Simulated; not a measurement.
Reaction (SMILES): C[SiH](Cl)O[SiH3] -> C[SiH]O[SiH3] + Cl atom (the Cl-Si bond at the site shown breaks; other sites are not compared here)
Structures are relaxed separately at B3LYP-D3(BJ)/def2-TZVP, one conformer each, not searched for the lowest. Frequencies are from the program.

Quantity: bond dissociation energy (0 K, with B3LYP-D3(BJ) harmonic zero-point energies), in kJ/mol. Correlated levels leave the core frozen unless marked. Open shells are spin-unrestricted. No spin-orbit coupling. No relativistic terms. Basis-set limits of correlation are two-point, X^-3; Hartree-Fock from the larger set.

Level to compare with: CCSD(T)/CBS(cc-pV(T+d)Z,cc-pV(Q+d)Z), 497.1 kJ/mol. It is a level with limits of its own, and the differences hold the functionals' basis error too.

Question: Rank these functionals by how close they come to CCSD(T)/CBS(cc-pV(T+d)Z,cc-pV(Q+d)Z), closest first: BLYP/def2-TZVPD; SVWN5/def2-TZVPD; PBE0/def2-TZVPD.

Answer: PBE0/def2-TZVPD (global hybrid, 473.0 kJ/mol, difference -24.1), SVWN5/def2-TZVPD (LDA, 536.5 kJ/mol, difference 39.4), BLYP/def2-TZVPD (GGA, 445.5 kJ/mol, difference -51.6)
